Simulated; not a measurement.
Values are calculated unless marked as measured or tabulated.
All-electron atom: Ac10+ in [Xe] 4f14 5d10 6s1 (the NIST ground configuration).

Level of theory: scalar-relativistic Kohn-Sham, PBEsol, spin-polarised, spherical densities, finite nucleus; open shells are filled with parallel spins first (spin-orbit coupling, left out, can overturn this in heavy ions); Fermi nuclear charge, rms radius 5.6697 fm (a radial shooting solver on a logarithmic mesh with Libxc functionals).

Energy parts (eV):
total: -698282.39
kinetic: 809687.09
electron-nucleus: -1747467.37
Hartree: 251305.96
exchange-correlation: -11808.07

Orbitals (lengths in bohr, moments of r in powers of bohr; <r^-3> diverges for s and p1/2; r(90%) holds 90 % of the orbital's charge):
orbital  occ.  eigenvalue (eV)  <r^-3>      <r>  r(90%)
1s up       1        -107089.5       -  0.01434  0.0265
1s down     1        -107089.4       -  0.01434  0.0265
2s up       1        -19881.05       -  0.06023  0.0939
2s down     1        -19881.01       -  0.06023  0.0939
2p up       3        -16729.66   41290  0.05563  0.0909
2p down     3        -16729.62   41290  0.05563  0.0909
3s up       1        -5057.193       -   0.1553   0.228
3s down     1        -5057.145       -   0.1553   0.228
3p up       3        -4174.106    9885   0.1588   0.238
3p down     3        -4174.059    9885   0.1588   0.238
3d up       5        -3365.635    1131   0.1442   0.223
3d down     5        -3365.591    1131   0.1442   0.223
4s up       1        -1354.949       -   0.3378   0.483
4s down     1        -1354.877       -   0.3378   0.483
4p up       3        -1065.814    2552   0.3624   0.524
4p down     3        -1065.734    2553   0.3624   0.524
4d up       5        -760.6819   264.2   0.3771   0.559
4d down     5        -760.5922   264.2   0.3771   0.558
4f up       7        -432.3673   57.85   0.3781   0.589
4f down     7        -432.2746   57.86   0.3780   0.589
5s up       1        -391.7980       -   0.7114    1.00
5s down     1        -391.6141       -   0.7111    1.00
5p up       3        -303.7114   582.3   0.7983    1.14
5p down     3        -303.4481   583.6   0.7973    1.13
5d up       5        -207.0595   49.22   0.9347    1.35
5d down     5        -206.5322   49.60   0.9316    1.35
6s up       1        -156.6283       -    1.438    2.00
6s down     0        -155.0364       -    1.437    2.00
6p up       0        -129.4718   150.3    1.631    2.27
6p down     0        -127.8808   149.5    1.632    2.27
7s up       0         -85.4314       -    2.489    3.42

The highest occupied level is 6s up at -156.63 eV. The electron density at the nucleus is 5.302e+06 e/bohr^3 (large components only). The spin density at the nucleus is 1305 e/bohr^3 (1s 4, 2s 1, 3s 0, 4s -0, 5s -2, 6s 1302). For comparison, the ionisation energy in NIST's Atomic Spectra Database is 161 eV (theoretical). In exact Kohn-Sham theory the highest level is minus the ionisation energy, but local and semilocal functionals leave it too shallow, through self-interaction and a potential that decays too fast; potentials with the right tail come closer. Spin moment in Bohr magnetons: 1.

The run behind this took 0.27 s on one thread (processor not recorded).
